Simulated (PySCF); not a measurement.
Fill in the blanks.

Species: InH2(iPr), C3H9In.
SMILES: `[H][In]([H])[CH](C)C`

| property | level | value |
| --- | --- | --- |
| rotational constants A, B, C | PBE0-D3(BJ)/def2-SVP | ? |
| dipole moment | B3LYP/def2-SVPD | ? |
| HOMO energy | B3LYP/def2-SVPD | ? |
| LUMO energy | B3LYP/def2-SVPD | -1.86 eV |
| lowest singlet excitation | TDDFT B3LYP/def2-SVPD | ? |
| lowest triplet excitation (Tamm–Dancoff) | TDA B3LYP/def2-SVPD | ? |
| static isotropic polarisability | B3LYP/def2-SVPD | 80.7 au |
| vertical ionisation energy | ΔSCF B3LYP/def2-SVPD | ? |
| 13C chemical shifts (computed TMS as zero) by class | GIAO KT2/pcSseg-1 (def2-TZVP on In) | 32.2 (1 C), 22.4 (2 C) ppm |
| 1H chemical shifts (computed TMS as zero) by class | GIAO KT2/pcSseg-1 (def2-TZVP on In) | ? |

Electronic properties: PySCF, gas phase, density fitting. One conformer (not necessarily the lowest) at the PBE0-D3(BJ)/def2-SVP geometry, without solvent or vibrations. Atoms past krypton carry effective core potentials; spin–orbit coupling is left out. Atoms bound to In lack the heavy atom's spin–orbit term in their shielding, so their NMR values are less reliable. NMR classes are plain means over equivalent atoms (diastereotopic ones count apart unless rotation or inversion swaps them), as if these changed places fast; in this geometry the members of some classes differ.

**Question.** What is the HOMO energy?

**Answer.** -6.61 eV.

**Question.** Give the dipole moment.

**Answer.** 0.94 D.

**Question.** What are the 1H chemical shifts (computed TMS as zero) by class?

**Answer.** 6.86 (2 H), 2.13 (1 H), 1.38 (6 H) ppm.

**Question.** What is the vertical ionisation energy?

**Answer.** 8.68 eV.

**Question.** Give the rotational constants A, B, C.

**Answer.** 7.525, 2.082, 1.773 GHz.

**Question.** The lowest triplet excitation (Tamm–Dancoff)?

**Answer.** 3.49 eV.

**Question.** Give the lowest singlet excitation.

**Answer.** 3.75 eV (331 nm, f = 0.000).

No computed singlet falls in the visible range (750 to 380 nm, 1.65 to 3.26 eV); S1 lies 0.49 eV above its blue end. With B = h/(8π²I), that is 505.379 GHz u Å² over I, the principal moments of inertia are 67.2, 242.7 and 285.1 u Å² (most abundant isotopes). The ΔSCF ionisation energy exceeds −ε(HOMO) by 2.07 eV with B3LYP.

Wall times with 13 atoms in the input: KT2/pcSseg-1 In:def2-TZVP NMR shielding, 15 s; PBE0-D3(BJ)/def2-SVP geometry optimisation, 27 s; TDDFT B3LYP/def2-SVPD, 40 s. They ran on one thread (processor not recorded). The times give a sense of scale, and aren't a controlled comparison.
